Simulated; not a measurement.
All-electron atom: neutral berkelium in [Rn] 5f9 7s2 (the NIST ground configuration). Calculated with a radial shooting solver on a logarithmic mesh with Libxc functionals: scalar-relativistic Kohn-Sham, PBE, spin-unpolarised, spherical densities, finite nucleus; Fermi nuclear charge, rms radius 5.82 fm (estimated from 0.836 A^(1/3) + 0.57 fm).

Radial electron density D(r) = 4 pi r^2 rho(r):

| r (bohr) | D(r) (e/bohr) |
|---|---|
| 0.0008552 | 24.10 |
| 0.001012 | 29.69 |
| 0.001206 | 36.70 |
| 0.001427 | 44.59 |
| 0.001688 | 53.72 |
| 0.001997 | 64.11 |
| 0.002362 | 75.62 |
| 0.002794 | 88.02 |
| 0.003305 | 100.8 |
| 0.00391 | 113.5 |
| 0.004625 | 125.0 |
| 0.005515 | 134.7 |
| 0.006524 | 140.7 |
| 0.007718 | 142.7 |
| 0.00913 | 140.6 |
| 0.0108 | 135.2 |
| 0.01278 | 128.8 |
| 0.01511 | 124.6 |
| 0.01788 | 126.3 |
| 0.02115 | 136.3 |
| 0.02522 | 155.1 |
| 0.02983 | 175.8 |
| 0.03529 | 190.9 |
| 0.04174 | 192.7 |
| 0.04938 | 180.2 |
| 0.05841 | 162.2 |
| 0.0691 | 153.4 |
| 0.08174 | 162.5 |
| 0.09669 | 181.2 |
| 0.1153 | 187.5 |
| 0.1364 | 167.1 |
| 0.1613 | 134.7 |
| 0.1909 | 118.8 |
| 0.2258 | 128.2 |
| 0.2671 | 139.1 |
| 0.3159 | 124.9 |
| 0.3737 | 89.75 |
| 0.4421 | 59.61 |
| 0.5272 | 48.06 |
| 0.6236 | 46.32 |
| 0.7377 | 41.00 |
| 0.8727 | 31.44 |
| 1.032 | 22.77 |
| 1.221 | 16.91 |
| 1.445 | 12.51 |
| 1.709 | 8.505 |
| 2.021 | 5.113 |
| 2.41 | 2.734 |
| 2.851 | 1.540 |
| 3.373 | 0.9812 |
| 3.99 | 0.6723 |
| 4.72 | 0.4299 |
| 5.583 | 0.2320 |
| 6.605 | 0.1013 |
| 7.813 | 0.03472 |
| 9.242 | 0.008901 |
| 11.02 | 0.001484 |
| 13.04 | 0.0001813 |

D(r) has 4 maxima, at r = 0.00766, 0.0392, 0.111, 0.269 bohr, and minima at 0.0159, 0.0691, 0.192 bohr, inside which lie 1.82, 10.76, 30.16 electrons.

Time and hardware: the calculation behind this took 0.26 s on one thread (processor not recorded).
